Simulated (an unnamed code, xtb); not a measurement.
Final energies of C2H10Si3 (drawn as C1C[SiH2][SiH2][SiH2]1), multiplicity 1 in kcal/mol relative to the start "positions of C2 and Si4 exchanged", each level at its own relaxed geometry (xtb for GFN2-xTB, else the unnamed code in def2-TZVP; the unnamed code runs restricted). An optimiser finds the nearest stationary point, so a lower structure may exist.

The structure taken as zero, at PBE0-D3(BJ)/def2-TZVP:

```xyz
15

C     -1.1459     0.3741    -1.0860
C      1.5340     0.4645     0.2522
Si     0.8658    -1.1461     0.9821
Si    -1.2421    -1.2165    -0.0691
Si     0.0494     1.5220    -0.2018
H     -2.1277     0.8280    -1.2371
H     -0.7347     0.1360    -2.0731
H     -1.4720    -2.4170    -0.9202
H     -2.3543    -1.1333     0.9174
H      1.7476    -2.3087     0.6838
H      0.7418    -1.0316     2.4615
H      2.0892     0.2321    -0.6631
H      2.2181     0.9746     0.9338
H     -0.5921     2.0189     1.0492
H      0.4230     2.7031    -1.0298
```
Charge 0, spin multiplicity 1.

```tsv
start	ends at PBE0-D3(BJ) as	GFN2-xTB	PBE0-D3(BJ)
bond C2-H9 stretched by 0.9 A	same bonds (C1, close to C2)	2.8	12.0
positions of C2 and Si4 exchanged	C1[SiH2]C[SiH2][SiH2]1 (Cs)	0.0	0.0
```
